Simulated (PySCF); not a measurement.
Molecule: DMI[e] (SMILES CN1CCN(C)C1=O).

Molfile (atoms numbered from 1):
```
C5H10N2O
     RDKit          3D

 18 18  0  0  0  0  0  0  0  0999 V2000
   -2.4045   -0.5744    0.3248 C   0  0  0  0  0  0  0  0  0  0  0  0
   -1.1023   -0.1337   -0.0710 N   0  0  0  0  0  0  0  0  0  0  0  0
   -0.8257    1.2273   -0.4500 C   0  0  0  0  0  0  0  0  0  0  0  0
    0.6875    1.1971   -0.6811 C   0  0  0  0  0  0  0  0  0  0  0  0
    1.0977    0.0871    0.1387 N   0  0  0  0  0  0  0  0  0  0  0  0
    2.4499   -0.3770    0.1902 C   0  0  0  0  0  0  0  0  0  0  0  0
    0.0378   -0.7607    0.3912 C   0  0  0  0  0  0  0  0  0  0  0  0
    0.0969   -1.8504    0.9190 O   0  0  0  0  0  0  0  0  0  0  0  0
   -3.1023   -0.5781   -0.5283 H   0  0  0  0  0  0  0  0  0  0  0  0
   -2.8347    0.0624    1.1215 H   0  0  0  0  0  0  0  0  0  0  0  0
   -2.3067   -1.5984    0.7101 H   0  0  0  0  0  0  0  0  0  0  0  0
   -1.3823    1.5271   -1.3522 H   0  0  0  0  0  0  0  0  0  0  0  0
   -1.0956    1.9335    0.3617 H   0  0  0  0  0  0  0  0  0  0  0  0
    1.1767    2.1371   -0.3800 H   0  0  0  0  0  0  0  0  0  0  0  0
    0.9291    1.0196   -1.7491 H   0  0  0  0  0  0  0  0  0  0  0  0
    2.8597   -0.5784   -0.8181 H   0  0  0  0  0  0  0  0  0  0  0  0
    3.1050    0.3558    0.6889 H   0  0  0  0  0  0  0  0  0  0  0  0
    2.4592   -1.3131    0.7648 H   0  0  0  0  0  0  0  0  0  0  0  0
  1  2  1  0
  2  3  1  0
  3  4  1  0
  4  5  1  0
  5  6  1  0
  5  7  1  0
  7  8  2  0
  7  2  1  0
  1  9  1  0
  1 10  1  0
  1 11  1  0
  3 12  1  0
  3 13  1  0
  4 14  1  0
  4 15  1  0
  6 16  1  0
  6 17  1  0
  6 18  1  0
M  END
```

Geometry PBE0-D3(BJ)/def2-SVP throughout; GIAO in PySCF 2.14.0 with density-fitted response routines, gas phase, one conformer, non-relativistic; equivalent atoms averaged; functional PBE0.

Q: How do the shifts δ (against TMS, NH3, H2O at the same level) depend on the basis set? (ppm; last column core-seconds on shared hosts with different chips, so compare them loosely)

A: 
```
    basis set  functions     C7  C3/C4  C1/C6  N2/N5     O8  H12/H13/H14/H15  H9/H10/H11/H16/H17/H18  core-s
       STO-3G         50  102.3   43.9   33.7   32.2  268.5             2.06                    2.01     3.9
     pcSseg-0         92  168.3   47.0   32.7   79.7  305.8             2.95                    2.81     9.5
        6-31G         92  149.6   43.9   29.8   72.6  251.9             3.06                    2.76     8.5
       6-31G*        132  146.0   43.4   29.9   70.1  236.8             2.96                    2.58      13
      cc-pVDZ        162  151.6   44.8   29.9   85.8  261.1             2.87                    2.55      23
     def2-SVP        162  151.4   43.1   28.9   81.5  262.1             2.73                    2.48      21
     pcSseg-1        186  160.9   46.2   30.9   92.0  280.4             2.96                    2.72      33
  aug-cc-pVDZ        274  155.8   44.4   29.3   84.5  250.1             3.15                    2.83      53
6-311+G(2d,p)        276  159.4   45.3   29.7   90.0  262.3             3.08                    2.72      37
    def2-TZVP        308  160.6   46.4   30.6   92.5  270.7             3.06                    2.70      62
```

Q: Which nucleus moves most, in ppm?

A: O8 (amide-type carbonyl oxygen): from 236.8 ppm with 6-31G* to 305.8 ppm with pcSseg-0. The smallest spread is 0.82 ppm, at H9/H10/H11/H16/H17/H18. Proton shifts span only some 12 ppm, so a few tenths of a ppm matter as much there as several ppm in carbon.

Q: Taking the largest basis, def2-TZVP (308 functions), as the yardstick, rank the others by their worst heavy-atom deviation.

A: 6-311+G(2d,p) 8.5 ppm (276 functions), cc-pVDZ 9.7 ppm (162 functions), pcSseg-1 9.7 ppm (186 functions), def2-SVP 11.0 ppm (162 functions), 6-31G 19.9 ppm (92 functions), aug-cc-pVDZ 20.7 ppm (274 functions), 6-31G* 33.9 ppm (132 functions), pcSseg-0 35.0 ppm (92 functions), STO-3G 60.3 ppm (50 functions).

A small basis that lands close on one nucleus may do so by chance; judge by the trend and by all nuclei.
